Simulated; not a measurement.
Rg I, 111 electrons, occupied as [Rn] 5f14 6d9.75 7s1 7d0.25 (fractional occupations, a model configuration).

Method: scalar-relativistic Kohn-Sham, exchange-only LDA, spin-unpolarised, spherical densities, point nucleus; computed with a radial shooting solver on a logarithmic mesh with Libxc functionals.

Energy parts (hartree):
| part | energy |
|---|---|
| total | -45889.4446 |
| kinetic | 61342.4092 |
| electron-nucleus | -122957.4307 |
| Hartree | 16364.3286 |
| exchange | -638.7517 |

Orbitals (lengths in bohr, moments of r in powers of bohr; <r^-3> diverges for s and p1/2; r(max) is where P^2 peaks; r(90%) holds 90 % of the orbital's charge):
| orbital | occ. | eigenvalue (hartree) | <r^-3> | r(max) | <r^4> | r(90%) |
|---|---|---|---|---|---|---|
| 1s | 2 | -6938.572 | - | 0.005332 | 6.444e-08 | 0.0189 |
| 2s | 2 | -1406.481 | - | 0.03468 | 7.904e-06 | 0.0660 |
| 2p | 6 | -1055.404 | 111400 | 0.03226 | 9.654e-06 | 0.0693 |
| 3s | 2 | -375.4821 | - | 0.1005 | 0.0002826 | 0.161 |
| 3p | 6 | -281.9284 | 29210 | 0.1093 | 0.0004219 | 0.178 |
| 3d | 10 | -225.6978 | 2590 | 0.09051 | 0.0003397 | 0.169 |
| 4s | 2 | -106.4231 | - | 0.2229 | 0.005301 | 0.332 |
| 4p | 6 | -76.23167 | 8443 | 0.2501 | 0.008686 | 0.376 |
| 4d | 10 | -54.84698 | 704.8 | 0.2528 | 0.01057 | 0.397 |
| 4f | 14 | -34.81964 | 165.3 | 0.2130 | 0.009677 | 0.390 |
| 5s | 2 | -27.20258 | - | 0.4447 | 0.07715 | 0.646 |
| 5p | 6 | -17.18279 | 2404 | 0.5109 | 0.1432 | 0.755 |
| 5d | 10 | -9.43454 | 176.0 | 0.5627 | 0.2488 | 0.869 |
| 6s | 2 | -4.73085 | - | 0.8867 | 1.396 | 1.33 |
| 5f | 14 | -2.34890 | 29.28 | 0.6264 | 0.6597 | 1.10 |
| 6p | 6 | -2.10374 | 462.4 | 1.084 | 3.802 | 1.71 |
| 7s | 1 | -0.34734 | - | 2.133 | 84.74 | 3.73 |
| 6d | 9.75 | -0.27102 | 17.02 | 1.444 | 31.35 | 2.86 |
| 7d | 0.25 | -0.00440 | 0.0006818 | 28.49 | 1554000 | 43.7 |

The highest occupied level is 7d at -0.120 eV. The density falls to 0.001 e/bohr^3 at r = 4.31 bohr. Summed over all electrons, <r^2> = 338.7 bohr^2, which gives a Langevin (diamagnetic) susceptibility term of -268 x 10^-6 cm^3/mol.

Cost: the run behind this took 0.33 s of wall time on one thread (processor not recorded).
